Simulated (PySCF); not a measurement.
PySCF input (PW6B95/def2-TZVPD):

```python
from pyscf import gto, scf, dft

mol = gto.M(
    atom='''
    Si    1.35693360   -0.00146745   -0.04150920
    Si   -1.05179259    0.00113746    0.03217480
    H    -1.43164850    1.40291342   -0.25629229
    H    -1.38277417   -0.43938540    1.40653663
    H    -1.45755147   -0.95890811   -1.01956274
    ''',
    basis='def2-tzvpd',
    charge=1,
    spin=0,
    verbose=4,
)

mf = dft.RKS(mol, xc='pw6b95').density_fit(auxbasis='def2-universal-jkfit')
mf.grids.level = 3
mf.conv_tol = 1e-9
mf.max_cycle = 100
mf.max_memory = 1500
mf.kernel()
if not mf.converged:
    mf = mf.newton()
    mf.kernel(mf.make_rdm1())
mf.analyze()
```

Output:

```
PySCF version 2.14.0

[INPUT] verbose = 4
[INPUT] num. atoms = 5
[INPUT] num. electrons = 30
[INPUT] charge = 1
[INPUT] spin (= nelec alpha-beta = 2S) = 0
[INPUT] symmetry False subgroup None
[INPUT] Mole.unit = angstrom
[INPUT] Symbol           X                Y                Z      unit          X                Y                Z       unit  Magmom
[INPUT]  1 Si     1.356933600000  -0.001467450000  -0.041509200000 AA    2.564232873220  -0.002773078601  -0.078441019650 Bohr   0.0
[INPUT]  2 Si    -1.051792590000   0.001137460000   0.032174800000 AA   -1.987599934947   0.002149487878   0.060801560113 Bohr   0.0
[INPUT]  3 H     -1.431648500000   1.402913420000  -0.256292290000 AA   -2.705423571644   2.651122140277  -0.484322235938 Bohr   0.0
[INPUT]  4 H     -1.382774170000  -0.439385400000   1.406536630000 AA   -2.613064473423  -0.830318069132   2.657969014869 Bohr   0.0
[INPUT]  5 H     -1.457551470000  -0.958908110000  -1.019562740000 AA   -2.754373090757  -1.812073706524  -1.926694345411 Bohr   0.0

nuclear repulsion = 65.7906579739513
number of shells = 45
number of NR pGTOs = 171
number of NR cGTOs = 113
basis = def2-tzvpd
ecp = {}

******** <class 'pyscf.df.df_jk.DFRKS'> ********
method = DFRKS
initial guess = minao
damping factor = 0
level_shift factor = 0
DIIS = <class 'pyscf.scf.diis.CDIIS'>
diis_start_cycle = 1
diis_space = 8
diis_damp = 0
SCF conv_tol = 1e-09
SCF conv_tol_grad = None
SCF max_cycles = 100
direct_scf = False
XC library pyscf.dft.libxc version 7.1.2
    S. Lehtola, C. Steigemann, M. J. T. Oliveira, and M. A. L. Marques,  SoftwareX 7, 1–5 (2018)
XC functionals = pw6b95
    Y. Zhao and D. G. Truhlar,  J. Phys. Chem. A 109, 5656 (2005)
radial grids:
    Treutler-Ahlrichs [JCP 102, 346 (1995); DOI:10.1063/1.469408] (M4) radial grids

becke partition: Becke, JCP 88, 2547 (1988); DOI:10.1063/1.454033
pruning grids: <function nwchem_prune>
grids dens level: 3
symmetrized grids: False
atomic radii adjust function: <function treutler_atomic_radii_adjust>
small_rho_cutoff = 0
Set gradient conv threshold to 3.16228e-05
Initial guess from minao.
tot grids = 67784
******** <class 'pyscf.df.df.DF'> ********
auxbasis = def2-universal-jkfit
init E= -581.028129073265
  HOMO = -0.223155654221921  LUMO = -0.133825643834426  gap/eV = 2.43079
cycle= 1 E= -580.896021017713  delta_E= 0.132  |g|= 0.278  |ddm|= 1.55
  HOMO = -0.526567671974572  LUMO = -0.421526566117529  gap/eV = 2.85831
cycle= 2 E= -580.903084684013  delta_E= -0.00706  |g|= 0.276  |ddm|= 0.931
  HOMO = -0.485982022462021  LUMO = -0.360137225180974  gap/eV = 3.42441
cycle= 3 E= -580.937377005863  delta_E= -0.0343  |g|= 0.0348  |ddm|= 0.405
  HOMO = -0.479529001604025  LUMO = -0.354427074721851  gap/eV = 3.40420
cycle= 4 E= -580.937757645324  delta_E= -0.000381  |g|= 0.012  |ddm|= 0.0564
  HOMO = -0.47973342603145  LUMO = -0.353167937174663  gap/eV = 3.44402
cycle= 5 E= -580.937791981466  delta_E= -3.43e-05  |g|= 0.00219  |ddm|= 0.0178
  HOMO = -0.479890786821692  LUMO = -0.353408653761434  gap/eV = 3.44175
cycle= 6 E= -580.937793527469  delta_E= -1.55e-06  |g|= 0.000676  |ddm|= 0.00389
  HOMO = -0.48002355489457  LUMO = -0.35354695543875  gap/eV = 3.44160
cycle= 7 E= -580.937793708827  delta_E= -1.81e-07  |g|= 6.89e-05  |ddm|= 0.000799
  HOMO = -0.480021334287464  LUMO = -0.353554150584573  gap/eV = 3.44135
cycle= 8 E= -580.937793713329  delta_E= -4.5e-09  |g|= 1.77e-05  |ddm|= 0.0002
  HOMO = -0.480023795147275  LUMO = -0.353554830362736  gap/eV = 3.44140
cycle= 9 E= -580.937793713488  delta_E= -1.6e-10  |g|= 2.47e-06  |ddm|= 3.56e-05
  HOMO = -0.480023204666729  LUMO = -0.353554397200778  gap/eV = 3.44139
Extra cycle  E= -580.93779371349  delta_E= -1.59e-12  |g|= 1.66e-06  |ddm|= 5.33e-06
converged SCF energy = -580.93779371349
**** SCF Summaries ****
Total Energy =                        -580.937793713490009
Nuclear Repulsion Energy =              65.790657973951340
One-electron Energy =                 -927.779311777036014
Two-electron Energy =                  281.050860089594607
Two-electron Coulomb Energy =          324.193725880278294
DFT Exchange-Correlation Energy =      -43.142865790683672
HOMO-LUMO gap [eV] =                     3.441391539445052
**** MO energy ****
MO #1   energy= -66.7710635763482  occ= 2
MO #2   energy= -66.6278520167899  occ= 2
MO #3   energy= -5.68671441211607  occ= 2
MO #4   energy= -5.55782944179622  occ= 2
MO #5   energy= -4.02257789533327  occ= 2
MO #6   energy= -4.0225777597647   occ= 2
MO #7   energy= -4.01103829906575  occ= 2
MO #8   energy= -3.89246225152787  occ= 2
MO #9   energy= -3.890178750719    occ= 2
MO #10  energy= -3.89017873238798  occ= 2
MO #11  energy= -0.78355266609163  occ= 2
MO #12  energy= -0.682853533447325 occ= 2
MO #13  energy= -0.567276992967416 occ= 2
MO #14  energy= -0.567276786665781 occ= 2
MO #15  energy= -0.480023204666729 occ= 2
MO #16  energy= -0.353554397200778 occ= 0
MO #17  energy= -0.353554313678526 occ= 0
MO #18  energy= -0.178260028486672 occ= 0
MO #19  energy= -0.161986936609837 occ= 0
MO #20  energy= -0.148732225831207 occ= 0
MO #21  energy= -0.148731778818643 occ= 0
MO #22  energy= -0.101272700425791 occ= 0
MO #23  energy= -0.098511775281951 occ= 0
MO #24  energy= -0.0985114370757587 occ= 0
MO #25  energy= -0.0757146778975315 occ= 0
MO #26  energy= -0.0597033955424265 occ= 0
MO #27  energy= -0.0597031888493593 occ= 0
MO #28  energy= -0.0487007473669613 occ= 0
MO #29  energy= -0.0486998722566499 occ= 0
MO #30  energy= -0.035163504548903 occ= 0
MO #31  energy= -0.0351632857409673 occ= 0
MO #32  energy= -0.0278975351308399 occ= 0
MO #33  energy= 0.0235994745161303 occ= 0
MO #34  energy= 0.0355300053773737 occ= 0
MO #35  energy= 0.0355335837493116 occ= 0
MO #36  energy= 0.0705019175119742 occ= 0
MO #37  energy= 0.0767093648698509 occ= 0
MO #38  energy= 0.0767122989252635 occ= 0
MO #39  energy= 0.0909821499625814 occ= 0
MO #40  energy= 0.11700801163839   occ= 0
MO #41  energy= 0.117008441244164  occ= 0
MO #42  energy= 0.120592347537164  occ= 0
MO #43  energy= 0.12241757753733   occ= 0
MO #44  energy= 0.122417979157512  occ= 0
MO #45  energy= 0.14128788042932   occ= 0
MO #46  energy= 0.141288878578784  occ= 0
MO #47  energy= 0.158423112343945  occ= 0
MO #48  energy= 0.183399519764832  occ= 0
MO #49  energy= 0.202713990695886  occ= 0
MO #50  energy= 0.211759526201813  occ= 0
MO #51  energy= 0.211760582881254  occ= 0
MO #52  energy= 0.251517168155234  occ= 0
MO #53  energy= 0.251520176038496  occ= 0
MO #54  energy= 0.276330683370656  occ= 0
MO #55  energy= 0.295209864870335  occ= 0
MO #56  energy= 0.295210021547555  occ= 0
MO #57  energy= 0.333402447269557  occ= 0
MO #58  energy= 0.33340554494487   occ= 0
MO #59  energy= 0.371463890311468  occ= 0
MO #60  energy= 0.465850905712044  occ= 0
MO #61  energy= 0.473955746603951  occ= 0
MO #62  energy= 0.473956748041995  occ= 0
MO #63  energy= 0.526474537294478  occ= 0
MO #64  energy= 0.726742473475276  occ= 0
MO #65  energy= 0.726743326044153  occ= 0
MO #66  energy= 0.742015589829894  occ= 0
MO #67  energy= 0.747080081987076  occ= 0
MO #68  energy= 0.769918295841313  occ= 0
MO #69  energy= 0.789471324501256  occ= 0
MO #70  energy= 0.789471739570386  occ= 0
MO #71  energy= 0.800350930146084  occ= 0
MO #72  energy= 0.809348673561556  occ= 0
MO #73  energy= 0.809350380218208  occ= 0
MO #74  energy= 0.8673222424201    occ= 0
MO #75  energy= 0.867323472750155  occ= 0
MO #76  energy= 0.917532575717495  occ= 0
MO #77  energy= 0.917533043340226  occ= 0
MO #78  energy= 0.921712912232086  occ= 0
MO #79  energy= 0.965450899418683  occ= 0
MO #80  energy= 0.965451552068702  occ= 0
MO #81  energy= 0.99177865078682   occ= 0
MO #82  energy= 1.01097248070638   occ= 0
MO #83  energy= 1.01097329807922   occ= 0
MO #84  energy= 1.05386937182489   occ= 0
MO #85  energy= 1.05387056697174   occ= 0
MO #86  energy= 1.05951353183824   occ= 0
MO #87  energy= 1.16827554399403   occ= 0
MO #88  energy= 1.3242286488548    occ= 0
MO #89  energy= 1.32423111891873   occ= 0
MO #90  energy= 1.36586137727454   occ= 0
MO #91  energy= 1.36586207796512   occ= 0
MO #92  energy= 1.38824150065762   occ= 0
MO #93  energy= 1.65819590342679   occ= 0
MO #94  energy= 1.65819692398963   occ= 0
MO #95  energy= 1.71505865785383   occ= 0
MO #96  energy= 1.81576504480747   occ= 0
MO #97  energy= 1.83540998716415   occ= 0
MO #98  energy= 1.83541122066291   occ= 0
MO #99  energy= 1.96642530627844   occ= 0
MO #100 energy= 2.26906025853217   occ= 0
MO #101 energy= 2.27377219978604   occ= 0
MO #102 energy= 2.27377256177022   occ= 0
MO #103 energy= 2.55915236196516   occ= 0
MO #104 energy= 2.77743198578918   occ= 0
MO #105 energy= 2.77743364749027   occ= 0
MO #106 energy= 5.79029442225065   occ= 0
MO #107 energy= 5.79029490896101   occ= 0
MO #108 energy= 6.02232018871441   occ= 0
MO #109 energy= 6.10998876411779   occ= 0
MO #110 energy= 6.10999028907546   occ= 0
MO #111 energy= 6.12609018624865   occ= 0
MO #112 energy= 9.36943945064601   occ= 0
MO #113 energy= 10.4906261227945   occ= 0
 ** Mulliken pop on meta-lowdin orthogonal AOs  **
 ** Mulliken pop  **
pop of  0 Si 1s           1.99999
pop of  0 Si 2s           1.99974
pop of  0 Si 3s           1.87349
pop of  0 Si 4s           0.00435
pop of  0 Si 5s           0.00018
pop of  0 Si 6s           0.00015
pop of  0 Si 2px          1.99993
pop of  0 Si 2py          1.99986
pop of  0 Si 2pz          1.99986
pop of  0 Si 3px          1.22661
pop of  0 Si 3py          0.04165
pop of  0 Si 3pz          0.04276
pop of  0 Si 4px          0.00983
pop of  0 Si 4py          0.00149
pop of  0 Si 4pz          0.00150
pop of  0 Si 5px          0.00011
pop of  0 Si 5py          0.00012
pop of  0 Si 5pz          0.00012
pop of  0 Si 6px          0.00004
pop of  0 Si 6py          0.00001
pop of  0 Si 6pz          0.00001
pop of  0 Si 3dxy         0.00076
pop of  0 Si 3dyz         0.00012
pop of  0 Si 3dz^2        0.00487
pop of  0 Si 3dxz         0.00079
pop of  0 Si 3dx2-y2      0.01434
pop of  0 Si 4dxy         0.00060
pop of  0 Si 4dyz         0.00005
pop of  0 Si 4dz^2        0.00010
pop of  0 Si 4dxz         0.00061
pop of  0 Si 4dx2-y2      0.00025
pop of  0 Si 5dxy         0.00040
pop of  0 Si 5dyz         0.00000
pop of  0 Si 5dz^2        0.00004
pop of  0 Si 5dxz         0.00040
pop of  0 Si 5dx2-y2      0.00011
pop of  0 Si 4f-3         0.00002
pop of  0 Si 4f-2         0.00005
pop of  0 Si 4f-1         0.00000
pop of  0 Si 4f+0         0.00001
pop of  0 Si 4f+1         0.00026
pop of  0 Si 4f+2         0.00001
pop of  0 Si 4f+3         0.00040
pop of  1 Si 1s           1.99999
pop of  1 Si 2s           1.99973
pop of  1 Si 3s           1.11969
pop of  1 Si 4s           0.00456
pop of  1 Si 5s           0.00054
pop of  1 Si 6s           0.00009
pop of  1 Si 2px          1.99989
pop of  1 Si 2py          1.99990
pop of  1 Si 2pz          1.99990
pop of  1 Si 3px          0.77374
pop of  1 Si 3py          0.88530
pop of  1 Si 3pz          0.88519
pop of  1 Si 4px          0.00976
pop of  1 Si 4py          0.00981
pop of  1 Si 4pz          0.00981
pop of  1 Si 5px          0.00037
pop of  1 Si 5py          0.00008
pop of  1 Si 5pz          0.00009
pop of  1 Si 6px          0.00001
pop of  1 Si 6py          0.00002
pop of  1 Si 6pz          0.00002
pop of  1 Si 3dxy         0.00001
pop of  1 Si 3dyz         0.00733
pop of  1 Si 3dz^2        0.00857
pop of  1 Si 3dxz         0.00004
pop of  1 Si 3dx2-y2      0.01107
pop of  1 Si 4dxy         0.00108
pop of  1 Si 4dyz         0.00138
pop of  1 Si 4dz^2        0.00139
pop of  1 Si 4dxz         0.00099
pop of  1 Si 4dx2-y2      0.00109
pop of  1 Si 5dxy         0.00016
pop of  1 Si 5dyz         0.00009
pop of  1 Si 5dz^2        0.00010
pop of  1 Si 5dxz         0.00015
pop of  1 Si 5dx2-y2      0.00010
pop of  1 Si 4f-3         0.00010
pop of  1 Si 4f-2         0.00001
pop of  1 Si 4f-1         0.00071
pop of  1 Si 4f+0         0.00033
pop of  1 Si 4f+1         0.00054
pop of  1 Si 4f+2         0.00014
pop of  1 Si 4f+3         0.00097
pop of  2 H 1s            0.99887
pop of  2 H 2s            0.00514
pop of  2 H 3s            0.00046
pop of  2 H 2px           0.00118
pop of  2 H 2py           0.00380
pop of  2 H 2pz           0.00089
pop of  2 H 3px           0.00101
pop of  2 H 3py           0.00044
pop of  2 H 3pz           0.00125
pop of  3 H 1s            0.99887
pop of  3 H 2s            0.00514
pop of  3 H 3s            0.00046
pop of  3 H 2px           0.00106
pop of  3 H 2py           0.00107
pop of  3 H 2pz           0.00373
pop of  3 H 3px           0.00105
pop of  3 H 3py           0.00119
pop of  3 H 3pz           0.00046
pop of  4 H 1s            0.99887
pop of  4 H 2s            0.00514
pop of  4 H 3s            0.00046
pop of  4 H 2px           0.00125
pop of  4 H 2py           0.00219
pop of  4 H 2pz           0.00243
pop of  4 H 3px           0.00099
pop of  4 H 3py           0.00089
pop of  4 H 3pz           0.00082
 ** Mulliken atomic charges  **
charge of    0Si =      0.77397
charge of    1Si =      0.26515
charge of    2H =     -0.01304
charge of    3H =     -0.01304
charge of    4H =     -0.01304

WARN: System has nonzero charge 1; the dipole moment is origin-dependent.
Location of origin: [0. 0. 0.]

Dipole moment(X, Y, Z, Debye):  2.49293, -0.00269, -0.07626
```
